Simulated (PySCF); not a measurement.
The PySCF input:
```python
from pyscf import gto, scf, dft

mol = gto.Mole()
mol.atom = '''
    C     2.560674   -0.007758   -0.238388
    C     1.106354    0.249564   -0.581266
    S     0.038049   -0.224781    0.829016
    C    -1.553893    0.475589    0.276743
    C    -2.192962   -0.315920   -0.848776
    H     2.850209    0.567661    0.637580
    H     3.196552    0.277998   -1.074003
    H     2.716776   -1.061996   -0.022780
    H     0.930353    1.308383   -0.777189
    H     0.803100   -0.338536   -1.448012
    H    -1.375110    1.512437   -0.011201
    H    -2.182656    0.457998    1.166380
    H    -2.314895   -1.355578   -0.554183
    H    -1.582153   -0.278953   -1.748084
    H    -3.171995    0.098226   -1.082633
'''
mol.basis = '3-21g'
mol.charge = 0
mol.spin = 0
mol.verbose = 4
mol.build()

mf = dft.RKS(mol)
mf.xc = 'm062x'
mf.kernel()
```

Question: Estimate the nuclear repulsion energy that M062X/3-21G in PySCF returns for this input.

Answer: 236.1552 Eh

Question: What is the computed dipole moment (M062X/3-21G)?

Answer: 1.92 D

Question: Give the HOMO energy at the level M062X/3-21G.

Answer: -7.29 eV

Question: Give the HOMO-LUMO gap at the level M062X/3-21G.

Answer: 10.04 eV

Question: Predict the Mulliken (on the basis functions themselves) charges in atom order from M062X/3-21G.

Answer: C1 -0.58, C2 -0.68, S3 0.32, C4 -0.70, C5 -0.57, H6 0.22, H7 0.21, H8 0.22, H9 0.23, H10 0.23, H11 0.23, H12 0.25, H13 0.22, H14 0.20, H15 0.21
